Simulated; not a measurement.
All-electron atom: Bi4+ in [Xe] 4f14 5d10 6s1. Calculated with a radial shooting solver on a logarithmic mesh with Libxc functionals: scalar-relativistic Kohn-Sham, RPBE, spin-polarised, spherical densities, finite nucleus; open shells are filled with parallel spins first (spin-orbit coupling, left out, can overturn this in heavy ions); Fermi nuclear charge, rms radius 5.5211 fm.

Radial electron density D(r) = 4 pi r^2 rho(r):

```
   r/bohr * D(r) (the largest magnitude, 158, reaches the edge; | marks zero)
 0.001956 |          *
 0.002609 |               *
 0.003508 |                     *
 0.004679 |                            *
 0.006291 |                                  *
 0.008458 |                                       *
  0.01128 |                                       *
  0.01517 |                                     *
  0.02039 |                                   *
   0.0272 |                                       *
  0.03657 |                                                *
  0.04916 |                                                      *
  0.06557 |                                                *
  0.08816 |                                          *
   0.1176 |                                                *
   0.1581 |                                               *
   0.2125 |                               *
   0.2835 |                              *
   0.3811 |                                 *
   0.5124 |                   *
   0.6834 |          *
   0.9189 |        *
    1.235 |    *
    1.648 | *
    2.215 |*
    2.955 *
    3.972 *
    5.341 *
```

D(r) has 4 maxima, at r = 0.0103, 0.0488, 0.136, 0.346 bohr, and minima at 0.0202, 0.0868, 0.245 bohr, inside which lie 1.87, 10.96, 30.03 electrons.

Timing: the calculation behind this took 0.26 s (wall time) on one thread (processor not recorded).
